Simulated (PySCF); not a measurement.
These 3 structures share the formula C2H12Ge2Si. Level of theory: PBE0-D3(BJ)/def2-SVP geometry optimisation, gas phase (PySCF 2.14.0). One conformer each; no zero-point energy, no entropy. No frequencies were run at this level. Point groups hold within 0.08 Å.

Question: Rank from lowest to highest electronic energy at this level (kcal/mol).
A. `[Si]([GeH3])(C)([GeH3])C` (Si(GeH3)2Me2)
B. `[CH3:1][CH2:2][SiH2:3][GeH2:4][GeH3:5]` with C1–C2–Si3–Ge4 60°, C2–Si3–Ge4–Ge5 41°
C. `[CH3:1][CH2:2][GeH2:3][GeH2:4][SiH3:5]` with C1–C2–Ge3–Ge4 57°, C2–Ge3–Ge4–Si5 43°

Answer: A (0.0), B (7.0), C (9.8).

```json
{"SMILES": "C[Si](C)([GeH3])[GeH3]", "E (Eh)": "-4525.54509", "E rel (kcal/mol)": "0.0", "dipole (D)": "1.43", "point group": "near C2", "A, B, C (MHz)": "1804, 748.4, 645.6"}
{"SMILES": "CC[SiH2][GeH2][GeH3]", "E (Eh)": "-4525.53398", "E rel (kcal/mol)": "7.0", "dipole (D)": "0.95", "point group": "C1", "A, B, C (MHz)": "1834, 874.0, 681.9"}
{"SMILES": "C[CH2][GeH2][GeH2][SiH3]", "E (Eh)": "-4525.52939", "E rel (kcal/mol)": "9.8", "dipole (D)": "0.90", "point group": "C1", "A, B, C (MHz)": "1957, 937.9, 756.8"}
```

Cost: 3 timed runs behind this (PBE0-D3(BJ)/def2-SVP geometry optimisation; inputs of 17 atoms) took 86 s to 2.4 min of wall time each, on one thread of Arm Neoverse V1 or Intel Xeon 6975P-C (where recorded). Some hosts were shared with other jobs, which can slow a run.
